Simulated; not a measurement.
Values are calculated unless marked as measured or tabulated.
Au2+, configuration [Xe] 4f14 5d9 (the NIST ground configuration).

Code: a radial shooting solver on a logarithmic mesh with Libxc functionals. Model: scalar-relativistic Kohn-Sham, r2SCAN, spin-polarised, spherical densities, finite nucleus; open shells are filled with parallel spins first (spin-orbit coupling, left out, can overturn this in heavy ions); meta-GGA in the generalised Kohn-Sham scheme; Fermi nuclear charge, rms radius 5.4371 fm.

Energy parts (eV):
| part | energy |
|---|---|
| total | -517252.38 |
| kinetic | 578458.01 |
| electron-nucleus | -1285203.97 |
| Hartree | 199350.61 |
| exchange-correlation | -9857.02 |

Orbitals (lengths in bohr, moments of r in powers of bohr; <r^-3> diverges for s and p1/2):
| orbital | occ. | eigenvalue (eV) | <r> | <r^-3> | <r^4> |
|---|---|---|---|---|---|
| 1s up | 1 | -80865.19 | 0.01687 | - | 4.253e-07 |
| 1s down | 1 | -80865.19 | 0.01687 | - | 4.253e-07 |
| 2s up | 1 | -14314.35 | 0.07112 | - | 0.00006230 |
| 2s down | 1 | -14314.23 | 0.07112 | - | 0.00006230 |
| 2p up | 3 | -12377.32 | 0.06425 | 25490 | 0.00005059 |
| 2p down | 3 | -12377.23 | 0.06425 | 25490 | 0.00005059 |
| 3s up | 1 | -3406.148 | 0.1837 | - | 0.002246 |
| 3s down | 1 | -3406.132 | 0.1837 | - | 0.002246 |
| 3p up | 3 | -2841.789 | 0.1850 | 5846 | 0.002472 |
| 3p down | 3 | -2841.764 | 0.1850 | 5846 | 0.002472 |
| 3d up | 5 | -2237.175 | 0.1677 | 723.6 | 0.001906 |
| 3d down | 5 | -2237.105 | 0.1677 | 723.6 | 0.001906 |
| 4s up | 1 | -762.7855 | 0.4070 | - | 0.05036 |
| 4s down | 1 | -762.6927 | 0.4070 | - | 0.05037 |
| 4p up | 3 | -576.9188 | 0.4332 | 1402 | 0.06725 |
| 4p down | 3 | -576.8394 | 0.4332 | 1401 | 0.06725 |
| 4d up | 5 | -352.4567 | 0.4582 | 152.1 | 0.09345 |
| 4d down | 5 | -352.3619 | 0.4582 | 152.1 | 0.09337 |
| 4f up | 7 | -103.7697 | 0.4988 | 29.32 | 0.1881 |
| 4f down | 7 | -103.6326 | 0.4983 | 29.34 | 0.1868 |
| 5s up | 1 | -132.4719 | 0.9305 | - | 1.373 |
| 5s down | 1 | -131.8428 | 0.9291 | - | 1.365 |
| 5p up | 3 | -83.3193 | 1.072 | 233.7 | 2.543 |
| 5p down | 3 | -82.5382 | 1.070 | 235.1 | 2.529 |
| 5d up | 5 | -27.9412 | 1.484 | 14.68 | 11.57 |
| 5d down | 4 | -27.0808 | 1.490 | 14.66 | 11.93 |
| 6s up | 0 | -22.4986 | 2.408 | - | 63.26 |
| 6s down | 0 | -21.9796 | 2.434 | - | 66.29 |
| 6p up | 0 | -13.9332 | 3.104 | 23.24 | 179.1 |
| 6p down | 0 | -13.6946 | 3.141 | 22.04 | 187.5 |

The highest occupied level is 5d down at -27.081 eV. The density falls to 0.001 e/bohr^3 at r = 3.48 bohr.

The calculation behind this took 0.28 s of wall time on one thread (processor not recorded).
